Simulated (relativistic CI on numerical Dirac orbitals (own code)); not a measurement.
## Cf XLI: sensitivity of the levels to the model

Base calculation: Dirac-Coulomb-Breit CI, orbitals from a KLI potential per configuration, model QED, unscaled Slater integrals.

CI space (outside the closed core [Ar] 3d10): 4s²4p⁶4d¹⁰4f¹², 4s²4p⁶4d⁹4f¹³, 4s²4p⁶4d¹⁰4f¹¹5s, 4s²4p⁶4d⁸4f¹⁴, 4s²4p⁶4d¹⁰4f¹⁰5s², 4s²4p⁶4d¹⁰4f¹¹5p, 4s²4p⁵4d¹⁰4f¹³, 4s²4p⁶4d¹⁰4f¹⁰5s5p, 4s²4p⁶4d⁹4f¹²5s, 4s4p⁶4d¹⁰4f¹³, 4s²4p⁴4d¹⁰4f¹⁴, 4s²4p⁶4d¹⁰4f¹¹5f, 4s²4p⁶4d⁸4f¹³5s, 4s²4p⁶4d¹⁰4f¹¹6p, 4p⁶4d¹⁰4f¹⁴, 4s4p⁶4d⁹4f¹⁴. Levels of other configurations are missing.

The lowest level and the first level of each name with at least 55 % of one term (blank where a level has no safe partner in the second run):

| Level | Base (cm⁻¹) | Shift (cm⁻¹) |
| --- | --- | --- |
| 4s²4p⁶4d¹⁰4f¹² ³H6 | 0 | 0 |
| 4s²4p⁶4d¹⁰4f¹² ³F4 | 13688 | +1696 |
| 4s²4p⁶4d¹⁰4f¹² ³H5 | 133831 | -64 |
| 4s²4p⁶4d¹⁰4f¹² ³P0 | 146685 | +7335 |
| 4s²4p⁶4d¹⁰4f¹² ³F3 | 155268 | +1391 |
| 4s²4p⁶4d¹⁰4f¹² ³P2 | 201218 | +2881 |
| 4s²4p⁶4d¹⁰4f¹² ¹I6 | 215527 | +175 |
| 4s²4p⁶4d¹⁰4f¹² ³P1 | 232926 | +3966 |
| 4s²4p⁶4d¹⁰4f¹² ³H4 | 281936 | +599 |
| 4s²4p⁶4d¹⁰4f¹² ¹S0 | 438417 | +9628 |
| 4s²4p⁶4d¹⁰4f¹¹5s ⁵I°8 | 2165981 | +247 |
| 4s²4p⁶4d¹⁰4f¹¹5s ³I°7 | 2185370 | +249 |
| 4s²4p⁶4d¹⁰4f¹¹5s ³D°3 | 2282554 | +4515 |
| 4s²4p⁶4d¹⁰4f¹¹5s ⁵I°7 | 2301637 | +230 |

At this charge energies of transitions that change n are usually good to better than 1 %, and those within a shell (Δn = 0) to a few per cent. Terms inside the open d or f shell come out 10 to 20 % too wide with unscaled integrals.

Task: One thing was changed in a second run, which moved the levels as shown. Which?
A. configuration mixing switched off
B. Breit term removed
C. QED terms removed

Result: A. Configuration mixing switched off. Without mixing, levels that were pushed by configurations of the same parity and J return to their single-configuration places.

LS names give the leading component of a level, which can be under half, so a name can repeat, a term be missing and a line seem to break the LS rules.

Two timed runs behind this needed 1.7 s of wall time each, on one thread (processor not recorded).
